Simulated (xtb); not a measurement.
The aim was a calculation of C$_{3}$H$_{7}$Se, charge -1, singlet, at a GFN2-xTB geometry (a state made from the parent by changing its charge) with GFN2-xTB in xtb 6.7.1.

Input for xtb:
```
$ xtb mol.xyz --gfn 2 --json

# file mol.xyz
11

C     -0.60067683    -1.59992998     1.03991767
C      0.33862796    -0.43063257     0.81747139
C      1.73280627    -0.89550214     0.44438238
Se    -0.38047980     0.76682517    -0.58379443
H     -0.23341993    -2.23811967     1.84917560
H     -0.67734157    -2.19179644     0.12915845
H     -1.59536674    -1.24037462     1.29536292
H      0.38319247     0.18624640     1.72176246
H      2.15529599    -1.51701824     1.23954418
H      1.69574969    -1.47541176    -0.47648536
H      2.38365884    -0.03919325     0.27986375

# file .CHRG
0
```

The log (banner, timings and long lists left out):

```
   ID    Z sym.   atoms
    1    6 C      1-3
    2   34 Se     4
    3    1 H      5-11

           -------------------------------------------------
          |                Calculation Setup                |
           -------------------------------------------------

           -------------------------------------------------
          |                 G F N 2 - x T B                 |
           -------------------------------------------------

          ...................................................
          :                      SETUP                      :
          :.................................................:
          :  # basis functions                  29          :
          :  # atomic orbitals                  28          :
          :  # shells                           16          :
          :  # electrons                        25          :
          :  max. iterations                   250          :
          :  Hamiltonian                  GFN2-xTB          :
          :  restarted?                      false          :
          :  GBSA solvation                  false          :
          :  PC potential                    false          :
          :  electronic temp.          300.0000000     K    :
          :  accuracy                    1.0000000          :
          :  -> integral cutoff          0.2500000E+02      :
          :  -> integral neglect         0.1000000E-07      :
          :  -> SCF convergence          0.1000000E-05 Eh   :
          :  -> wf. convergence          0.1000000E-03 e    :
          :  Broyden damping             0.4000000          :
          :  net charge                          0          :
          :  unpaired electrons                  0          :
          ...................................................

 iter      E             dE          RMSdq      gap      omega  full diag
   1    -13.2542033 -0.132542E+02  0.292E+00    5.27       0.0  T
   2    -13.2866210 -0.324177E-01  0.266E+00    4.66       1.0  T
   3    -13.2908206 -0.419953E-02  0.155E+00    4.77       1.0  T
   4    -13.2911860 -0.365439E-03  0.833E-01    4.80       1.0  T
   5    -13.2912807 -0.946896E-04  0.263E-01    4.77       1.0  T
   6    -13.2912858 -0.514075E-05  0.123E-01    4.78       1.0  T
   7    -13.2913063 -0.204833E-04  0.541E-02    4.77       1.0  T
   8    -13.2913078 -0.152459E-05  0.672E-03    4.77       4.5  T
   9    -13.2913078 -0.889011E-08  0.285E-03    4.77      10.6  T
[...]
         :: total energy             -13.140614289821 Eh    ::
[...]
     7   1 H        0.925     0.046     2.370     2.408
     8   1 H        0.924     0.043     2.405     2.425
     9   1 H        0.924     0.042     2.419     2.432
    10   1 H        0.925     0.048     2.350     2.397
    11   1 H        0.925     0.046     2.370     2.408

 Mol. C6AA /au·bohr⁶  :       1586.865233
 Mol. C8AA /au·bohr⁸  :      57613.525930
 Mol. α(0) /au        :         63.431387

Wiberg/Mayer (AO) data.
largest (>0.10) Wiberg bond orders for each atom

 ---------------------------------------------------------------------------
     #   Z sym  total        # sym  WBO       # sym  WBO       # sym  WBO
 ---------------------------------------------------------------------------
     1   6 C    3.986 --     2 C    1.017     7 H    0.984     6 H    0.984
                             5 H    0.976
     2   6 C    3.973 --     1 C    1.017     3 C    1.017     4 Se   0.980
                             8 H    0.958
     3   6 C    3.986 --     2 C    1.017    11 H    0.984    10 H    0.984
                             9 H    0.976
     4  34 Se   1.060 --     2 C    0.980
     5   1 H    0.997 --     1 C    0.976
     6   1 H    0.997 --     1 C    0.984
     7   1 H    0.998 --     1 C    0.984
     8   1 H    0.989 --     2 C    0.958
     9   1 H    0.997 --     3 C    0.976
    10   1 H    0.997 --     3 C    0.984
    11   1 H    0.998 --     3 C    0.984
 ---------------------------------------------------------------------------

Topologies differ in total number of bonds
Writing topology from bond orders to xtbtopo.mol

molecular dipole:
                 x           y           z       tot (Debye)
 q only:        0.240      -0.460       0.395
   full:        0.374      -0.677       0.665       2.593
molecular quadrupole (traceless):
                xx          xy          yy          xz          yz          zz
 q only:        0.353       0.116      -0.112      -0.117      -0.171      -0.242
  q+dip:        0.172       0.547      -0.473      -0.357       1.077       0.301
   full:        0.180       0.356      -0.373      -0.204       0.553       0.194

           -------------------------------------------------
          | TOTAL ENERGY              -13.140614289821 Eh   |
          | GRADIENT NORM               0.009938929519 Eh/α |
          | HOMO-LUMO GAP               4.766615336830 eV   |
           -------------------------------------------------

normal termination of xtb
```

Task: Why isn't this the intended calculation, and what should change?

Result: A .CHRG file left from another job sets the charge, as no --chrg was typed. The run ends without an error, but with the wrong result: -13.14061 Eh against -13.40904 Eh for the correct input (168.4 kcal/mol). Signs: gap 4.77 eV in place of 4.61 eV; gradient norm 0.010 Eh/bohr in place of 0.000 Eh/bohr. Mend: type --chrg -1 and delete the file; deleting it alone is not enough, as xtb's default charge is also 0.
```diff
-$ xtb mol.xyz --gfn 2 --json
+$ xtb mol.xyz --gfn 2 --chrg -1 --uhf 0 --json
-# file .CHRG
-0
-
```
